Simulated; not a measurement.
Calculated with an electronic-structure code (gas phase, PBE0-D4/def2-TZVP geometries, no zero-point term in ΔE). CCSD(T)/CBS adds triple-zeta CCSD(T) − MP2 to the extrapolated MP2 energy (def2 sets, frozen cores). Functionals use def2-TZVPP. Elements past krypton have def2 core potentials. For Sb outer-core shells are correlated without core-valence functions, which leaves a few kJ/mol of doubt a bond. Each species was taken in one conformer, which may not be the lowest.

Reaction (redistribution): `[CH3][Sb]([CH3])[OH]` + `C=C([SiH3])[SiH2][SiH3]` → `[CH3][Sb]([CH3])[SiH3]` + `C=C([SiH3])[SiH2]O`

(1) Is it downhill or uphill in electronic energy at CCSD(T)/CBS, and by how much? (Best estimate.)

(2) What do these levels give: PBE-D4, r2SCAN-D4, ωB97M-V, B2PLYP, PBE, HF/def2-TZVPP, MP2/def2-TZVPP, SCS-MP2/def2-TZVPP, CCSD(T)/def2-TZVPP, MP2/def2-QZVPP, SCS-MP2/def2-QZVPP, MP2/CBS(def2)? (An estimate is asked.)

Largest T1 diagnostic among the species: 0.013.

## Answers

(1) Computed: Downhill: ΔE = -24.1 kcal/mol.

(2) The calculation gave: PBE-D4 -21.1, r2SCAN-D4 -23.3, ωB97M-V -25.0, B2PLYP -24.5, PBE -21.1, HF/def2-TZVPP -27.8, MP2/def2-TZVPP -26.7, SCS-MP2/def2-TZVPP -25.8, CCSD(T)/def2-TZVPP -24.7, MP2/def2-QZVPP -26.2, SCS-MP2/def2-QZVPP -25.3, MP2/CBS(def2) -26.1 kcal/mol.

From PBE to PBE0 (25 % exact exchange), in def2-TZVPP and without D4, ΔE moves by −2.5 kcal/mol. In def2-TZVPP, CCSD(T) changes the Hartree–Fock value by +3.1 kcal/mol (the triples alone add +0.6 kcal/mol) and MP2 changes it by +1.1 kcal/mol.

Wall-clock times of runs on species here (11 to 15 atoms): PBE-D4/def2-TZVPP single point (4 runs), 2 to 5.5 s each on 2 to 4 threads, plus one NVIDIA H100 GPU for one of the runs; PBE0-D4/def2-TZVP vibrational analysis, 6.4 min on 4 threads. They ran on AMD EPYC 7R13 or Arm Neoverse V2 (where recorded). Some hosts and some GPUs were shared, and the program was a development build.
